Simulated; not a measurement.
Og, 118 electrons, occupied as [Rn] 5f14 6d10 7s2 7p6 (a chosen configuration; the ground configuration is not known).

Method: Dirac Kohn-Sham, LDA (Slater exchange, Perdew-Wang correlation), spin-unpolarised, spherical densities, finite nucleus; Fermi nuclear charge, rms radius 6.14 fm (estimated from 0.836 A^(1/3) + 0.57 fm); computed with a radial shooting solver on a logarithmic mesh with Libxc functionals.

Energy parts (hartree):
| part | energy |
|---|---|
| total | -54815.3202 |
| kinetic | 83722.9886 |
| electron-nucleus | -156874.3781 |
| Hartree | 19094.3255 |
| exchange-correlation | -758.2562 |

Orbitals (lengths in bohr, moments of r in powers of bohr; <r^-3> diverges for s and p1/2):
[
 {"orbital": "1s1/2", "occ.": "2", "eigenvalue (hartree)": "-8136.063", "<r^4>": "4.405e-08", "<r^-3>": "-", "<r^2>": "0.0001160", "small-component weight": "2.36e-01"},
 {"orbital": "2s1/2", "occ.": "2", "eigenvalue (hartree)": "-1699.265", "<r^4>": "5.048e-06", "<r^-3>": "-", "<r^2>": "0.001627", "small-component weight": "5.92e-02"},
 {"orbital": "2p1/2", "occ.": "2", "eigenvalue (hartree)": "-1667.270", "<r^4>": "2.490e-06", "<r^-3>": "-", "<r^2>": "0.001008", "small-component weight": "6.05e-02"},
 {"orbital": "2p3/2", "occ.": "4", "eigenvalue (hartree)": "-1124.951", "<r^4>": "9.226e-06", "<r^-3>": "91090", "<r^2>": "0.002155", "small-component weight": "4.34e-02"},
 {"orbital": "3s1/2", "occ.": "2", "eigenvalue (hartree)": "-461.4518", "<r^4>": "0.0001853", "<r^-3>": "-", "<r^2>": "0.01092", "small-component weight": "2.08e-02"},
 {"orbital": "3p1/2", "occ.": "2", "eigenvalue (hartree)": "-443.4702", "<r^4>": "0.0001450", "<r^-3>": "-", "<r^2>": "0.009377", "small-component weight": "2.11e-02"},
 {"orbital": "3p3/2", "occ.": "4", "eigenvalue (hartree)": "-311.1091", "<r^4>": "0.0003709", "<r^-3>": "25430", "<r^2>": "0.01536", "small-component weight": "1.60e-02"},
 {"orbital": "3d3/2", "occ.": "4", "eigenvalue (hartree)": "-280.5386", "<r^4>": "0.0002201", "<r^-3>": "4628", "<r^2>": "0.01116", "small-component weight": "1.59e-02"},
 {"orbital": "3d5/2", "occ.": "6", "eigenvalue (hartree)": "-259.6079", "<r^4>": "0.0002754", "<r^-3>": "2923", "<r^2>": "0.01265", "small-component weight": "1.50e-02"},
 {"orbital": "4s1/2", "occ.": "2", "eigenvalue (hartree)": "-135.7920", "<r^4>": "0.003462", "<r^-3>": "-", "<r^2>": "0.04913", "small-component weight": "8.25e-03"},
 {"orbital": "4p1/2", "occ.": "2", "eigenvalue (hartree)": "-126.4498", "<r^4>": "0.003251", "<r^-3>": "-", "<r^2>": "0.04703", "small-component weight": "8.24e-03"},
 {"orbital": "4p3/2", "occ.": "4", "eigenvalue (hartree)": "-88.05044", "<r^4>": "0.007218", "<r^-3>": "7643", "<r^2>": "0.07074", "small-component weight": "6.27e-03"},
 {"orbital": "4d3/2", "occ.": "4", "eigenvalue (hartree)": "-72.99681", "<r^4>": "0.006690", "<r^-3>": "1376", "<r^2>": "0.06645", "small-component weight": "6.04e-03"},
 {"orbital": "4d5/2", "occ.": "6", "eigenvalue (hartree)": "-67.20055", "<r^4>": "0.008012", "<r^-3>": "833.7", "<r^2>": "0.07295", "small-component weight": "5.66e-03"},
 {"orbital": "4f5/2", "occ.": "6", "eigenvalue (hartree)": "-47.52323", "<r^4>": "0.006268", "<r^-3>": "230.8", "<r^2>": "0.06126", "small-component weight": "5.30e-03"},
 {"orbital": "4f7/2", "occ.": "8", "eigenvalue (hartree)": "-45.78789", "<r^4>": "0.006811", "<r^-3>": "206.5", "<r^2>": "0.06406", "small-component weight": "5.15e-03"},
 {"orbital": "5s1/2", "occ.": "2", "eigenvalue (hartree)": "-37.53898", "<r^4>": "0.04802", "<r^-3>": "-", "<r^2>": "0.1862", "small-component weight": "3.24e-03"},
 {"orbital": "5p1/2", "occ.": "2", "eigenvalue (hartree)": "-33.15247", "<r^4>": "0.05080", "<r^-3>": "-", "<r^2>": "0.1901", "small-component weight": "3.15e-03"},
 {"orbital": "5p3/2", "occ.": "4", "eigenvalue (hartree)": "-21.67314", "<r^4>": "0.1102", "<r^-3>": "2281", "<r^2>": "0.2806", "small-component weight": "2.33e-03"},
 {"orbital": "5d3/2", "occ.": "4", "eigenvalue (hartree)": "-15.15551", "<r^4>": "0.1380", "<r^-3>": "378.3", "<r^2>": "0.3087", "small-component weight": "2.09e-03"},
 {"orbital": "5d5/2", "occ.": "6", "eigenvalue (hartree)": "-13.60349", "<r^4>": "0.1659", "<r^-3>": "224.2", "<r^2>": "0.3385", "small-component weight": "1.93e-03"},
 {"orbital": "6s1/2", "occ.": "2", "eigenvalue (hartree)": "-8.03301", "<r^4>": "0.7212", "<r^-3>": "-", "<r^2>": "0.7227", "small-component weight": "1.06e-03"},
 {"orbital": "6p1/2", "occ.": "2", "eigenvalue (hartree)": "-6.30333", "<r^4>": "0.8894", "<r^-3>": "-", "<r^2>": "0.7963", "small-component weight": "9.67e-04"},
 {"orbital": "5f5/2", "occ.": "6", "eigenvalue (hartree)": "-5.77645", "<r^4>": "0.2854", "<r^-3>": "49.45", "<r^2>": "0.4238", "small-component weight": "1.51e-03"},
 {"orbital": "5f7/2", "occ.": "8", "eigenvalue (hartree)": "-5.41586", "<r^4>": "0.3132", "<r^-3>": "43.55", "<r^2>": "0.4437", "small-component weight": "1.45e-03"},
 {"orbital": "6p3/2", "occ.": "4", "eigenvalue (hartree)": "-3.55725", "<r^4>": "2.188", "<r^-3>": "518.2", "<r^2>": "1.243", "small-component weight": "6.44e-04"},
 {"orbital": "6d3/2", "occ.": "4", "eigenvalue (hartree)": "-1.44784", "<r^4>": "4.953", "<r^-3>": "64.69", "<r^2>": "1.801", "small-component weight": "4.48e-04"},
 {"orbital": "6d5/2", "occ.": "6", "eigenvalue (hartree)": "-1.19045", "<r^4>": "6.478", "<r^-3>": "36.48", "<r^2>": "2.047", "small-component weight": "3.96e-04"},
 {"orbital": "7s1/2", "occ.": "2", "eigenvalue (hartree)": "-0.99964", "<r^4>": "19.51", "<r^-3>": "-", "<r^2>": "3.655", "small-component weight": "2.25e-04"},
 {"orbital": "7p1/2", "occ.": "2", "eigenvalue (hartree)": "-0.54634", "<r^4>": "37.59", "<r^-3>": "-", "<r^2>": "4.931", "small-component weight": "1.66e-04"},
 {"orbital": "7p3/2", "occ.": "4", "eigenvalue (hartree)": "-0.20957", "<r^4>": "167.4", "<r^-3>": "51.45", "<r^2>": "10.09", "small-component weight": "7.70e-05"}
]

The highest occupied level is 7p3/2 at -5.703 eV. Summed over all electrons, <r^2> = 98.56 bohr^2, which gives a Langevin (diamagnetic) susceptibility term of -78.1 x 10^-6 cm^3/mol. The density falls to 0.001 e/bohr^3 at r = 4.86 bohr. The electron density at the nucleus is 6.072e+07 e/bohr^3.

The calculation behind this took 0.29 s of wall time on one thread (processor not recorded).
